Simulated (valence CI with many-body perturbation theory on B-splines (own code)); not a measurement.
## Sensitivity of CI+MBPT for Pa¹⁰⁺

Calculated by configuration interaction combined with many-body perturbation theory (CI+MBPT): three valence electrons over a frozen Dirac-Fock core [Xe] 4f14 5d10, a basis of 5 s, 5 p, 5 d, 5 f, 2 g functions for each j, with the one-electron correlation potential Σ1 (screened to all orders), the two-electron term Σ2, the three-electron term Σ3, Breit, model QED; selected single and double excitations, second order for the rest, scaled by the run's own slope (own B-spline code, finite nucleus).

No measured levels were compared; by estimate levels hold to about 250 cm⁻¹ or 0.2 % of their energy and the worst to 1 %, as in measured heavy ions of charge 2 to 7; those with d or f electrons hold less well.

The reference run has the lowest level (6s^2 6p1/2) J=1/2 and an ionisation energy of 153.891 eV. Its largest variational space holds 4598 state functions.

Levels are named by their leading jj configuration (3d3/2^4 stands for four electrons in 3d with j = 3/2), which in mixed levels can hold well under half, so a name can repeat and another be missing. Letters in brackets count levels of one name in rising energy.

Reference levels: (6s^2 6p3/2) J=3/2 100489, (5f5/2 6s^2) J=5/2 157411, (6s 6p1/2^2) J=1/2 162779, (5f7/2 6s^2) J=7/2 164599, (6s 6p1/2 6p3/2) J=3/2 [a] 241620, (6s 6p1/2 6p3/2) J=5/2 255692, (6s 6p1/2 6p3/2) J=3/2 [b] 274248, (6s 6p1/2 6p3/2) J=1/2 280673, (5f5/2 6s 6p1/2) J=5/2 [a] 298547, (5f7/2 6s 6p1/2) J=7/2 [a] 306857, (5f7/2 6s 6p1/2) J=7/2 [b] 312234, (5f5/2 6s 6p1/2) J=3/2 312385 cm⁻¹.

Question: Rank these changes by the mean size of the shift of these levels, smallest first.
A. size limit of the variational space 10000 → 3000; second order for the rest on → off
B. scale of Σ1 1 → 1.1
C. highest l in the core sums 6 → 1
D. correlating orbitals by l 2 2 3 3 2 → 4 4 0 0 0; selection threshold (hartree) 2e-08 → 2e-07

Answer: A (2.7 cm⁻¹), B (300 cm⁻¹), D (510 cm⁻¹), C (4600 cm⁻¹).

Run times: 5 timed runs behind this took 25 to 68 s of wall time each (median 65 s), on one thread of Intel Xeon Platinum 8488C (Sapphire Rapids). The hosts were shared, so the times are rough.
